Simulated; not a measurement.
Consider the ligand exchange at the Si–N bond: `C[SiH2][NH][GeH3]` + `O=C[SeH]` → `C[SiH2][Se]C=O` + `[NH2][GeH3]`.

Gas-phase electronic energies from the program, PBE0-D4/def2-TZVP geometries. CCSD(T)/CBS is the MP2 limit (def2-TZVPP, def2-QZVPP) plus CCSD(T) − MP2 in def2-TZVPP, frozen cores. Functionals use def2-TZVPP. B3LYP here is the variant with VWN-RPA as its local correlation; programs differ in this. For Ge, Se outer-core shells are correlated without core-valence functions, which leaves a few kJ/mol of doubt a bond. Scalar relativity is left out up to krypton. Each species was taken in one conformer, which may not be the lowest.

```tsv
level	ΔE (kJ/mol)	difference from CCSD(T)/CBS
PBE-D4	-15.4	-9.5
r2SCAN-D4	-8.3	-2.4
ωB97X-V	-2.2	3.7
ωB97M-V	-2.5	3.4
B2PLYP	-2.6	3.3
r2SCAN	-8.5	-2.6
PBE0	-11.6	-5.7
B3LYP	-2.9	3.0
HF/def2-TZVPP	9.0	14.9
SCS-MP2/def2-TZVPP	0.8	6.7
CCSD/def2-TZVPP	2.2	8.1
CCSD(T)/def2-TZVPP	-0.7	5.2
HF/def2-QZVPP	10.0	15.9
MP2/def2-QZVPP	-6.7	-0.8
SCS-MP2/def2-QZVPP	-1.6	4.3
CCSD/CBS(def2)	-2.9	3.0
CCSD(T)/CBS	-5.9	0
```

Largest T1 diagnostic among the species: 0.015.

In def2-TZVPP, CCSD(T) changes the Hartree–Fock value by −9.7 kJ/mol (the triples alone add −3.0 kJ/mol) and MP2 changes it by −13.1 kJ/mol. From PBE to PBE0 (25 % exact exchange), in def2-TZVPP and without D4, ΔE moves by +4.0 kJ/mol.

CCSD(T)/CBS has its own doubt, a few kJ/mol and more with outer-core shells, so smaller differences from it don't rank the levels.

Wall times of runs on species here (5 to 13 atoms): PBE-D4/def2-TZVPP single point (4 runs), 1.2 to 3.2 s each; wB97X-V/def2-TZVPP single point (4 runs), 4.2 to 11 s each; MP2/def2-QZVPP single point (4 runs), 9 to 35 s each; CCSD(T)/def2-TZVPP single point (4 runs), 19 s to 5.9 min each. They ran on 2 to 4 threads of various Arm Neoverse processors (where recorded). Some hosts were shared with other jobs. The program was a development build.
